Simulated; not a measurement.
Reactions of C$_{3}$H$_{10}$Si, SMILES `CC(C)[SiH3]`.

Calculated with an electronic-structure code (gas phase, PBE0-D4/def2-TZVP geometries, no zero-point term in ΔE). CBS: MP2 limit from def2 TZ/QZ plus the TZ coupled-cluster correction, frozen cores. This one scheme is used for every species. Triplets are unrestricted, without spin–orbit coupling. def2 core potentials past Kr. For As, In, Sc outer-core shells are correlated without core-valence functions, which leaves a few kJ/mol of doubt a bond. Scalar relativity is left out up to krypton. Each species was taken in one conformer, which may not be the lowest.

Order these by ΔE at CCSD(T)/CBS, lowest first. (Estimate.)
A. `CC(C)[SiH3]` + `C[O][In]([OH])[OH]` → `C[O][In]([OH])[O][SiH3]` + `CCC`
B. `CC(C)[SiH3]` + `NB(O)F` → `CC(C)OB(N)F` + SiH₄
C. `CC(C)[SiH3]` → `CC[SiH3]` + `[CH2]` (triplet)
D. `CC(C)[SiH3]` + `[NH2][Sc]([OH])[OH]` → `[NH2][Sc]([OH])[O][SiH3]` + `CCC`
E. `CC(C)[SiH3]` + NH₃ → `N[SiH3]` + `CCC`
F. `CC(C)[SiH3]` + `O[AsH2]` → `O[AsH][SiH3]` + `CCC`
G. `CC(C)[SiH3]` → H₂ + `CC(C)[SiH]`

D (-126.7 kJ/mol), A (-115.3 kJ/mol), E (-53.2 kJ/mol), F (-35.6 kJ/mol), B (+46.1 kJ/mol), G (+254.6 kJ/mol), C (+433.3 kJ/mol).

Largest T1 diagnostic: 0.017, for `C[O][In]([OH])[OH]`.

Wall-clock times of runs on species here: PBE0-D4/def2-TZVP vibrational analysis (15 runs), 0.15 s to 3.9 min each. They ran on 2 to 4 threads of various AMD EPYC and Arm Neoverse processors (where recorded), plus one NVIDIA H100 GPU for 2 of the runs. Some shared hosts and GPUs; development build.
